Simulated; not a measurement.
The gradient vanishes at this geometry of C2H8AlN (drawn as C[CH2][AlH][NH2]) (point group Cs).

```xyz
12

C     -0.6144     1.4896    -0.0300
C      0.0247     0.5274    -1.0314
Al     0.5854    -1.2146    -0.3306
N      0.3367    -1.5932     1.3820
H     -1.5184     1.0660     0.4167
H     -0.9007     2.4395    -0.4922
H      0.0658     1.7265     0.7931
H     -0.6613     0.3445    -1.8693
H      0.9010     0.9963    -1.4987
H      1.2670    -2.3424    -1.2187
H     -0.0817    -0.9769     2.0600
H      0.5960    -2.4629     1.8190
```
Charge 0, spin multiplicity 1.

Is this stationary point a minimum or a saddle point for PBE0/def2-TZVP, restricted? Give the evidence from the Hessian.

Minimum. Modes (cm⁻¹): 64, 110, 194, 294, 341, 433, 505, 548, 589, 619, 736, 830 (the lowest ones).
